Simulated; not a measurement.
Spin states of RuO, started linear. Each multiplicity (1, 3, 5, 7) was relaxed separately from this start (or a copy with other small noise):

```xyz
2

Ru     0.0131    -0.0063    -0.9845
O     -0.0131     0.0063     0.9845
```

Charge 0. Energies are electronic, without zero-point terms. Only these multiplicities were tried. The multiplicity alone is fixed; the spatial state is the one that the search reached.

Results with PBE0/def2-TZVP with def2 ECPs (unrestricted):

| state | ΔE (kcal/mol) | <S²> | point group | bonding | Hessian |
|---|---|---|---|---|---|
| broken-symmetry M_S = 0 state | 21.0 | 1.79 | C∞v | same bonds | minimum |
| triplet | 15.3 | 2.74 | C∞v | same bonds | minimum |
| quintet | 0.0 | 6.01 | C∞v | same bonds | minimum |
| septet | 42.7 | 12.02 | C∞v | same bonds | minimum |

- broken-symmetry M_S = 0 state: Bond lengths (Å): Ru1–O2 1.677.
- triplet: Bond lengths (Å): Ru1–O2 1.666.
- quintet: Bond lengths (Å): Ru1–O2 1.689.
- septet: Distances (Å): Ru1–O2 1.800.

Spin–orbit coupling is left out, which matters for heavy atoms.
broken-symmetry M_S = 0 state: With <S²> = 1.79, this M_S = 0 solution mixes singlet and higher spin states and is not a pure singlet.
triplet: <S²> is 2.74 against 2.00 for a pure state, so the energy is that of a mixture of spin states.
